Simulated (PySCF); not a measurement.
# Field gradients at the hydrogen positions

Compound: C₅H₇ClN₂Si.
Numbering: `[CH2:1]=[N:2][Si:3]([Cl:4])([C:5]#[C:6][CH3:7])[N:8]=[CH2:9]` (hydrogens: H10, H11 on C1; H12, H13, H14 on C7; H15, H16 on C9)

Geometry (GFN2-xTB, Å), atoms numbered from 1 in this order:
```xyz
16
C5H7ClN2Si angstrom
C     -1.1705   -2.6489   -0.1626
N     -1.6155   -1.5859    0.3122
Si    -0.9316   -0.0058    0.4735
Cl    -1.1695    0.4190    2.4494
C      0.8326    0.2438   -0.0030
C      1.9980    0.3399   -0.2933
C      3.3913    0.4815   -0.6451
N     -1.8433    0.9851   -0.6146
C     -2.6689    1.8943   -0.3949
H     -1.7966   -3.5372   -0.1402
H     -0.1797   -2.7665   -0.6099
H      4.0074    0.4107    0.2510
H      3.5588    1.4501   -1.1155
H      3.6836   -0.3054   -1.3400
H     -2.9838    2.2240    0.6000
H     -3.1202    2.4101   -1.2386
```

Level: PBE0/pcSseg-1 (PySCF, non-relativistic); Q(2H) = 0.00286 b; rigid geometry, the same for H and D, with no vibrational averaging.

**Question.** Give the electric field gradient Vzz (the principal value of largest size), its asymmetry and the 2H coupling at each hydrogen.

**Answer.** 
| atom | bonded to | bond length (Å) | Vzz (au) | η | χzz (kHz) |
| --- | --- | --- | --- | --- | --- |
| H10 | C1 | 1.087 | 0.3084 | 0.01 | 207 |
| H11 | C1 | 1.093 | 0.2942 | 0.02 | 198 |
| H12 | C7 | 1.090 | 0.3076 | 0.02 | 207 |
| H13 | C7 | 1.090 | 0.3078 | 0.02 | 207 |
| H14 | C7 | 1.090 | 0.3080 | 0.03 | 207 |
| H15 | C9 | 1.094 | 0.2916 | 0.02 | 196 |
| H16 | C9 | 1.087 | 0.3087 | 0.01 | 207 |

**Question.** A static deuteron (I = 1) shows a doublet split by (3/2)χ, (3/4)χ(1 + η) and (3/4)χ(1 − η) with the field along z, y and x of the gradient. What are these for H16?

**Answer.** With |χ| = 207.4 kHz and η = 0.008: 311, 157 and 154 kHz, to first order and without motion.

The structure is a single GFN2-xTB conformer in the gas phase; no vibrational or solvent corrections. GFN2-xTB bond lengths can be off by several hundredths of an ångström, more for odd bonds, and the gradients follow them. The small basis limits the accuracy of the gradients.

These values come from a run that also computed NMR shieldings. The run took 67 s wall on Arm Neoverse N1, one thread, shared host with 64 logical CPUs at a one-minute load of 61, and the process peaked at 0.90 GiB of memory.
